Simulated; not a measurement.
Relaxation of [TeCl4]+ (multiplicity 2). Method: PBE0/def2-TZVP with def2 ECPs, unrestricted as run.

Input:
```yaml
crystal:
  periodic: [false, false, false]
  atoms:
    - { symbol: Te, position_ang: [-0.0076, -0.0079, 0.6841] }
    - { symbol: Cl, position_ang: [1.2208, -1.543, -0.5741] }
    - { symbol: Cl, position_ang: [1.8652, 1.5063, 0.2283] }
    - { symbol: Cl, position_ang: [-1.1858, 1.5389, -0.5249] }
    - { symbol: Cl, position_ang: [-1.8925, -1.4943, 0.1866] }
basis:
  gaussian: { orbitals: def2-TZVP }
hamiltonian:
  xc: pbe0
total_charge: 1
magnetization:
  spin_polarized: true
  initial_magnetization: 1
relax:
  f_tol: 0.004
  max_steps: 150
  escape_saddle: false
```

Output:

```
[...]
reference -57360.65544022 eV, -2107.9652069793 hartree; 46, 45 occupied and 152, 153 virtual orbitals, 1510 factors
relax step   4: F+E_penalty+E_count = -57360.65541109 eV  Δ(F+E_penalty+E_count) = -1.743e-1 eV  max|allowed force component| = 1.874e0 eV/Å  Δτ_max = 0.1964 Å  (85 SCF iters, accepted)
these checks for a lower state are left out or cut short: starts, cluster_reference, orbital_swaps, neighbouring_geometries, increment
integrals: 0.17 GiB planned
1510 factors; their error is unknown
mean field: 2.22 GiB planned
mean field -57360.65507333 eV, -2107.9651934965 hartree, gradient 1.6e-5 eV, S^2 0.755516; 0 other end points of the search recorded, 0 dependent functions left out
the calculation of the forces begins
reference -57360.65510307 eV, -2107.9651945894 hartree; 46, 45 occupied and 152, 153 virtual orbitals, 1510 factors
relax step   5: F+E_penalty+E_count = -57360.65507333 eV  Δ(F+E_penalty+E_count) = +3.378e-4 eV  max|allowed force component| = 1.139e0 eV/Å  Δτ_max = 0.1940 Å  (80 SCF iters, rejected (line search))
these checks for a lower state are left out or cut short: starts, cluster_reference, orbital_swaps, neighbouring_geometries, increment
integrals: 0.17 GiB planned
1510 factors; their error is unknown
mean field: 2.23 GiB planned
mean field -57360.88379069 eV, -2107.9735987045 hartree, gradient 1.3e-5 eV, S^2 0.755592; 0 other end points of the search recorded, 0 dependent functions left out
the calculation of the forces begins
reference -57360.88381990 eV, -2107.9735997779 hartree; 46, 45 occupied and 152, 153 virtual orbitals, 1510 factors
relax step   6: F+E_penalty+E_count = -57360.88379069 eV  Δ(F+E_penalty+E_count) = -2.284e-1 eV  max|allowed force component| = 6.748e-1 eV/Å  Δτ_max = 0.0939 Å  (74 SCF iters, accepted)
these checks for a lower state are left out or cut short: starts, cluster_reference, orbital_swaps, neighbouring_geometries, increment
integrals: 0.17 GiB planned
1510 factors; their error is unknown
mean field: 2.23 GiB planned
mean field evaluation 128: about -57360.7249 eV, gradient 1.5e-1 eV
mean field -57361.01876690 eV, -2107.9785589885 hartree, gradient 1.6e-5 eV, S^2 0.755330; 0 other end points of the search recorded, 0 dependent functions left out
the calculation of the forces begins
reference -57361.01879600 eV, -2107.9785600579 hartree; 46, 45 occupied and 152, 153 virtual orbitals, 1510 factors
relax step   7: F+E_penalty+E_count = -57361.01876690 eV  Δ(F+E_penalty+E_count) = -1.350e-1 eV  max|allowed force component| = 4.521e-1 eV/Å  Δτ_max = 0.0975 Å  (71 SCF iters, accepted)
these checks for a lower state are left out or cut short: starts, cluster_reference, orbital_swaps, neighbouring_geometries, increment
integrals: 0.17 GiB planned
1510 factors; their error is unknown
mean field: 2.23 GiB planned
mean field -57361.10006794 eV, -2107.9815467467 hartree, gradient 1.6e-5 eV, S^2 0.755171; 0 other end points of the search recorded, 0 dependent functions left out
the calculation of the forces begins
reference -57361.10009686 eV, -2107.9815478094 hartree; 46, 45 occupied and 152, 153 virtual orbitals, 1510 factors
relax step   8: F+E_penalty+E_count = -57361.10006794 eV  Δ(F+E_penalty+E_count) = -8.130e-2 eV  max|allowed force component| = 3.625e-1 eV/Å  Δτ_max = 0.1344 Å  (59 SCF iters, accepted)
these checks for a lower state are left out or cut short: starts, cluster_reference, orbital_swaps, neighbouring_geometries, increment
integrals: 0.17 GiB planned
1510 factors; their error is unknown
mean field: 2.23 GiB planned
mean field -57361.10884769 eV, -2107.9818693966 hartree, gradient 1.2e-5 eV, S^2 0.755186; 0 other end points of the search recorded, 0 dependent functions left out
the calculation of the forces begins
reference -57361.10887665 eV, -2107.9818704610 hartree; 46, 45 occupied and 152, 153 virtual orbitals, 1510 factors
relax step   9: F+E_penalty+E_count = -57361.10884769 eV  Δ(F+E_penalty+E_count) = -8.780e-3 eV  max|allowed force component| = 1.488e-1 eV/Å  Δτ_max = 0.0345 Å  (74 SCF iters, accepted)
these checks for a lower state are left out or cut short: starts, cluster_reference, orbital_swaps, neighbouring_geometries, increment
integrals: 0.17 GiB planned
1510 factors; their error is unknown
mean field: 2.23 GiB planned
mean field evaluation 160: about -57360.7884 eV, gradient 3.4e-1 eV
mean field -57361.08311631 eV, -2107.9809237860 hartree, gradient 7.9e-6 eV, S^2 0.755570; 0 other end points of the search recorded, 0 dependent functions left out
the calculation of the forces begins
reference -57361.08314519 eV, -2107.9809248472 hartree; 46, 45 occupied and 152, 153 virtual orbitals, 1510 factors
relax step  10: F+E_penalty+E_count = -57361.08311631 eV  Δ(F+E_penalty+E_count) = +2.573e-2 eV  max|allowed force component| = 5.209e-1 eV/Å  Δτ_max = 0.1820 Å  (59 SCF iters, rejected (line search))
these checks for a lower state are left out or cut short: starts, cluster_reference, orbital_swaps, neighbouring_geometries, increment
integrals: 0.17 GiB planned
1510 factors; their error is unknown
mean field: 2.23 GiB planned
mean field -57361.11704820 eV, -2107.9821707597 hartree, gradient 2.0e-5 eV, S^2 0.755292; 0 other end points of the search recorded, 0 dependent functions left out
the calculation of the forces begins
reference -57361.11707714 eV, -2107.9821718233 hartree; 46, 45 occupied and 152, 153 virtual orbitals, 1510 factors
relax step  11: F+E_penalty+E_count = -57361.11704820 eV  Δ(F+E_penalty+E_count) = -8.201e-3 eV  max|allowed force component| = 2.704e-2 eV/Å  Δτ_max = 0.0748 Å  (53 SCF iters, accepted)
these checks for a lower state are left out or cut short: starts, cluster_reference, orbital_swaps, neighbouring_geometries, increment
integrals: 0.17 GiB planned
1510 factors; their error is unknown
mean field: 2.23 GiB planned
mean field -57361.11727668 eV, -2107.9821791564 hartree, gradient 2.4e-5 eV, S^2 0.755314; 0 other end points of the search recorded, 0 dependent functions left out
the calculation of the forces begins
reference -57361.11730561 eV, -2107.9821802195 hartree; 46, 45 occupied and 152, 153 virtual orbitals, 1510 factors
relax step  12: F+E_penalty+E_count = -57361.11727668 eV  Δ(F+E_penalty+E_count) = -2.285e-4 eV  max|allowed force component| = 1.326e-2 eV/Å  Δτ_max = 0.0084 Å  (52 SCF iters, accepted)
these checks for a lower state are left out or cut short: starts, cluster_reference, orbital_swaps, neighbouring_geometries, increment
integrals: 0.17 GiB planned
1510 factors; their error is unknown
mean field: 2.23 GiB planned
mean field evaluation 192: about -57361.1173 eV, gradient 2.1e-5 eV
mean field -57361.11734297 eV, -2107.9821815923 hartree, gradient 2.0e-5 eV, S^2 0.755326; 0 other end points of the search recorded, 0 dependent functions left out
the calculation of the forces begins
reference -57361.11737189 eV, -2107.9821826551 hartree; 46, 45 occupied and 152, 153 virtual orbitals, 1510 factors
relax step  13: F+E_penalty+E_count = -57361.11734297 eV  Δ(F+E_penalty+E_count) = -6.628e-5 eV  max|allowed force component| = 1.232e-2 eV/Å  Δτ_max = 0.0052 Å  (52 SCF iters, accepted)
these checks for a lower state are left out or cut short: starts, cluster_reference, orbital_swaps, neighbouring_geometries, increment
integrals: 0.17 GiB planned
1510 factors; their error is unknown
mean field: 2.23 GiB planned
mean field -57361.11739039 eV, -2107.9821833349 hartree, gradient 1.5e-5 eV, S^2 0.755338; 0 other end points of the search recorded, 0 dependent functions left out
the calculation of the forces begins
reference -57361.11741930 eV, -2107.9821843974 hartree; 46, 45 occupied and 152, 153 virtual orbitals, 1510 factors
relax step  14: F+E_penalty+E_count = -57361.11739039 eV  Δ(F+E_penalty+E_count) = -4.742e-5 eV  max|allowed force component| = 2.915e-3 eV/Å  Δτ_max = 0.0050 Å  (53 SCF iters, accepted)
integrals: 0.17 GiB planned
1510 factors; their error is unknown
mean field: 2.23 GiB planned
mean field evaluation 224: about -57361.1174 eV, gradient 2.9e-3 eV
mean field -57361.11739039 eV, -2107.9821833349 hartree, gradient 1.4e-5 eV, S^2 0.755338; 5 other end points of the search recorded, 0 dependent functions left out
the calculation of the forces begins
reference -57361.11741930 eV, -2107.9821843974 hartree; 46, 45 occupied and 152, 153 virtual orbitals, 1510 factors
Total energy: -57361.11741930 eV, -2107.9821843974 hartree
Atom 0 at    -0.302898    -0.032640     0.670242 Å, force     0.002915     0.001308    -0.001272 eV/Å
Atom 1 at     1.221010    -1.059516    -0.732376 Å, force    -0.001671    -0.000073     0.001192 eV/Å
Atom 2 at     2.195646     1.262774     0.363969 Å, force    -0.002391    -0.000111    -0.000310 eV/Å
Atom 3 at    -1.203689     1.463063    -0.758005 Å, force     0.001122    -0.001643     0.001492 eV/Å
Atom 4 at    -1.909969    -1.633682     0.456169 Å, force     0.000025     0.000519    -0.001102 eV/Å
Dipole moment:    -0.022101     0.024837     0.233406 e Å
```

Vibrations at the relaxed geometry, end of the output:

```
integrals: 0.17 GiB planned
1510 factors; their error is unknown
mean field: 2.23 GiB planned
mean field -57361.11739501 eV, -2107.9821835049 hartree, gradient 2.2e-6 eV, S^2 0.755339; 0 other end points of the search recorded, 0 dependent functions left out
the calculation of the forces begins
reference -57361.11742399 eV, -2107.9821845698 hartree; 46, 45 occupied and 152, 153 virtual orbitals, 1510 factors
Total energy: -57361.11742466 eV, -2107.9821845944 hartree
Atom 0 at    -0.302898    -0.032640     0.670242 Å, force     0.002977     0.001443    -0.001397 eV/Å
Atom 1 at     1.221010    -1.059516    -0.732376 Å, force    -0.001726    -0.000138     0.001258 eV/Å
Atom 2 at     2.195646     1.262774     0.363969 Å, force    -0.002435    -0.000054    -0.000340 eV/Å
Atom 3 at    -1.203689     1.463063    -0.758005 Å, force     0.001220    -0.001649     0.001604 eV/Å
Atom 4 at    -1.909970    -1.633682     0.456169 Å, force    -0.000035     0.000398    -0.001126 eV/Å
Dipole moment:    -0.022101     0.024839     0.233406 e Å
Vibrations: 66.04 93.28 126.18 141.08 154.03 174.18 381.16 401.62 420.19 cm⁻¹, zero-point energy 0.121366 eV
```

Outcome: the intended bonds are there, in a shape that is four-coordinate with largest angles of 159° and 100°, with a short Cl···Cl contact of 2.75 Å; minimum. Spin–orbit coupling is left out, which matters for heavy atoms. No other multiplicity that converged ends lower. <S²> = 0.76. Bonds are judged by distance (1.2 times the sum of covalent radii, 1.32 for bridging hydrogen, 1.5 where pieces are held stiffly; atoms across a flat four-ring of two O, N, S or halogen bridges, and doubly bridged s-block atoms, are not joined).
